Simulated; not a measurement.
The numbers below are computed, except where a source is named.
Question: These are the eigenvalues of the occupied orbitals of an atom or ion with whole-number occupations (eV). Code: a radial shooting solver on a logarithmic mesh with Libxc functionals. Model: Dirac Kohn-Sham, PBEsol, spin-unpolarised, spherical densities, finite nucleus; Fermi nuclear charge, rms radius of each element as measured or else 0.836 A^(1/3) + 0.57 fm.

| orbital | eigenvalue |
|---|---|
| 1s1/2 | -145733.8 |
| 2s1/2 | -28246.36 |
| 2p1/2 | -27375.88 |
| 2p3/2 | -21220.74 |
| 3s1/2 | -7343.817 |
| 3p1/2 | -6934.403 |
| 3p3/2 | -5482.018 |
| 3d3/2 | -4836.617 |
| 3d5/2 | -4559.658 |
| 4s1/2 | -1976.212 |
| 4p1/2 | -1784.165 |
| 4p3/2 | -1388.050 |
| 4d3/2 | -1084.727 |
| 4d5/2 | -1014.802 |
| 4f5/2 | -614.9228 |
| 4f7/2 | -595.3803 |
| 5s1/2 | -465.7255 |
| 5p1/2 | -385.6026 |
| 5p3/2 | -281.9337 |
| 5d3/2 | -164.6676 |
| 5d5/2 | -149.4062 |
| 6s1/2 | -76.3177 |
| 6p1/2 | -52.4605 |
| 6p3/2 | -36.8006 |
| 5f5/2 | -21.2896 |
| 5f7/2 | -19.1390 |

Which element is it, and in what charge state? The configuration may be excited. Open shells, if any, fill j = l - 1/2 first.

Answer: Z = 101, mendelevium, charge +2: Md2+ in [Rn] 5f13. The list shows which subshells hold electrons but not how many an open one holds; the 1s level, -5355.6 hartree, gives Z - s = 103.5 by -(Z - s)^2/2, which with screening and relativity narrows Z to a few neighbours, and the depths of the outer levels then fix element, charge and occupations together.

The calculation behind this took 0.22 s of wall time on one thread (processor not recorded).
